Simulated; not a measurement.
Reactions of GaH5OSi (`[SiH3][O][GaH2]`).

Computed with an electronic-structure code on PBE0-D4/def2-TZVP structures; ΔE is electronic, products minus reactants. CCSD(T)/CBS adds triple-zeta CCSD(T) − MP2 to the extrapolated MP2 energy (def2 sets, frozen cores). This one scheme is used for every species. Functionals use def2-TZVPP. B3LYP here is the variant with VWN-RPA as its local correlation; programs differ in this. No spin–orbit coupling; open shells (•) take unrestricted orbitals. def2 core potentials past Kr. For Ga, Sn outer-core shells are correlated without core-valence functions, which leaves a few kJ/mol of doubt a bond. Scalar relativity is left out up to krypton. Each species was taken in one conformer, which may not be the lowest.

| reaction | CCSD/CBS(def2) (kJ/mol) | PBE-D4 (kJ/mol) | B3LYP-D4 (kJ/mol) | RPA@PBE/def2-TZVPP (kJ/mol) | CCSD(T)/CBS(def2) (kJ/mol) |
| --- | --- | --- | --- | --- | --- |
| `[SiH3][O][GaH2]` + `[SH][SnH3]` → `[SiH3][S][SnH3]` + `[OH][GaH2]` | 39 | 22 | 40 | 43 | 35 |
| `[SiH3][O][GaH2]` + `CB1B[SiH2]1` → `[GaH2][B]1B[SiH2]1` + `CO[SiH3]` | 150 | 147 | 159 | 143 | 148 |
| `[SiH3][O][GaH2]` → `[O][GaH2]`• + `[SiH3]`• | 537 | 502 | 512 | 506 | 545 |
| `[SiH3][O][GaH2]` + `C[Si@H]1O[C@@H]1N` → `N[C@H]1O[Si@@H]1[SiH3]` + `C[O][GaH2]` | 214 | 177 | 202 | 200 | 210 |
| `[SiH3][O][GaH2]` + `B[SiH2][SiH3]` → `B[SiH2][SiH2][SiH3]` + `[OH][GaH2]` | 96 | 65 | 92 | 95 | 91 |

Largest T1 diagnostic: 0.019, for `[O][GaH2]`•.

Wall-clock times of runs on species here (4 to 13 atoms): PBE-D4/def2-TZVPP single point (14 runs), 0.6 to 4.6 s each; B3LYP-D4/def2-TZVPP single point (14 runs), 0.65 to 9 s each; PBE0-D4/def2-TZVP relaxation (14 runs), 2 s to 1.9 min each; PBE0-D4/def2-TZVP vibrational analysis (14 runs), 19 s to 3.6 min each. They ran on 2 to 4 threads of various AMD EPYC and Arm Neoverse processors (where recorded). Some hosts were shared, so the times are rough. The program was a development build.
